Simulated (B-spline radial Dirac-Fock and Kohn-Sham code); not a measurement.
**X-ray scattering factor of U⁵⁶⁺**

System: U⁵⁶⁺, [Ar] 3d10 4s2 4p6.

The computed values come from a radial finite-basis atomic code: configuration-average Dirac-Fock orbitals. f₀ is the Fourier transform of the spherical electron density, S the Waller-Hartree incoherent function, and s = sin θ/λ.

```tsv
s (Å⁻¹)	f₀	S
0	36.000	0.000
0.05	35.977	0.023
0.1	35.907	0.092
0.15	35.792	0.206
0.2	35.632	0.364
0.25	35.429	0.563
0.3	35.183	0.801
0.35	34.896	1.076
0.4	34.570	1.383
0.45	34.208	1.719
0.5	33.811	2.081
0.6	32.925	2.869
0.7	31.934	3.717
0.8	30.860	4.603
0.9	29.728	5.505
1	28.559	6.408
1.1	27.374	7.301
1.2	26.193	8.178
1.4	23.903	9.867
1.6	21.784	11.453
1.8	19.884	12.925
2	18.212	14.271
2.5	14.876	17.088
3	12.335	19.335
3.5	10.249	21.286
4	8.539	23.029
5	6.267	25.926
6	5.154	28.105
```

f₀ starts at the number of electrons, 36, and has fallen to half at s ≈ 2.03 Å⁻¹. The sum of ⟨r²⟩ over the electrons is 1.259 bohr².
